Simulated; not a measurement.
Computed with an electronic-structure code on PBE0-D4/def2-TZVP structures; ΔE is electronic, products minus reactants. CCSD(T)/CBS adds triple-zeta CCSD(T) − MP2 to the extrapolated MP2 energy (def2 sets, frozen cores). This one scheme is used for every species. Functionals use def2-TZVPP. B3LYP here is the variant with VWN-RPA as its local correlation; programs differ in this. Scalar relativity is left out up to krypton. One conformer a species, not always the lowest.

Reaction (ligand exchange at a Zn–C bond): `C[CH](S)[Zn][F]` + HCl → `[F][Zn][Cl]` + `CCS`

`C[CH](S)[Zn][F]`:

```xyz
10

C    -1.344    0.075    0.085
C     0.150    0.366    0.103
S     0.639    0.767   -1.615
Zn    1.240   -1.120    0.688
F     2.268   -2.463    1.150
H    -1.588   -0.789   -0.538
H    -1.712   -0.127    1.094
H    -1.902    0.931   -0.310
H     0.334    1.248    0.718
H     1.915    1.112   -1.377
```

HCl:

```xyz
2

Cl    0.245   -0.333   -0.488
H    -0.245    0.333    0.488
```

`[F][Zn][Cl]`:

```xyz
3

F     0.777    1.677   -0.089
Zn    0.047    0.101   -0.005
Cl   -0.824   -1.778    0.094
```

`CCS`:

```xyz
9

C     0.900   -0.225    0.259
C    -0.460    0.440    0.257
S    -1.751   -0.517   -0.582
H     0.849   -1.217    0.711
H     1.621    0.377    0.820
H     1.282   -0.341   -0.759
H    -0.837    0.555    1.276
H    -0.416    1.439   -0.181
H    -1.187   -0.511   -1.801
```

```
             level  ΔE (kcal/mol)  difference from CCSD(T)/CBS
            PBE-D4          -30.6                          5.0
          B3LYP-D4          -33.7                          1.9
           ωB97X-V          -35.7                         -0.1
           ωB97M-V          -34.6                          1.0
            B2PLYP          -34.9                          0.7
            r2SCAN          -34.0                          1.6
             B3LYP          -35.2                          0.4
     HF/def2-TZVPP          -46.0                        -10.4
    MP2/def2-TZVPP          -32.9                          2.7
SCS-MP2/def2-TZVPP          -34.4                          1.2
   CCSD/def2-TZVPP          -35.5                          0.1
     HF/def2-QZVPP          -47.2                        -11.6
    MP2/def2-QZVPP          -34.3                          1.3
      HF/CBS(def2)          -47.3                        -11.7
     MP2/CBS(def2)          -34.6                          1.0
    CCSD/CBS(def2)          -37.3                         -1.7
       CCSD(T)/CBS          -35.6                            0
```

Largest T1 diagnostic among the species: 0.016.

The D4 term adds +1.5 kcal/mol with B3LYP and +0.8 kcal/mol with PBE0; it sums over pairs of atoms, weighted by their polarisabilities, and B3LYP, whose exchange is more repulsive, gets the larger term. In def2-TZVPP, CCSD(T) changes the Hartree–Fock value by +12.2 kcal/mol (the triples alone add +1.7 kcal/mol) and MP2 by +13.1 kcal/mol. From PBE to PBE0 (25 % exact exchange), in def2-TZVPP and without D4, ΔE moves by −3.3 kcal/mol.

Wall times of runs on species here (2 to 10 atoms): CCSD(T)/def2-QZVPP single point, 0.95 s on 2 threads; PBE0-D4/def2-TZVPP single point (4 runs), 0.2 to 12 s each on 2 to 4 threads; B97M-V/def2-TZVPP single point (3 runs), 0.7 to 3.8 s each on 2 to 4 threads; wB97M-V/def2-TZVPP single point (4 runs), 0.8 to 28 s each on 2 to 4 threads; PBE0-D4/def2-TZVP relaxation (4 runs), 0.65 to 24 s each on 2 to 4 threads, plus one NVIDIA H100 GPU for one of the runs; PBE0-D4/def2-TZVP vibrational analysis (3 runs), 1.5 to 50 s each on 2 to 4 threads. They ran on various AMD EPYC, Arm Neoverse and Intel Xeon processors (where recorded). Some hosts and some GPUs were shared, so the times are rough. The program was a development build.
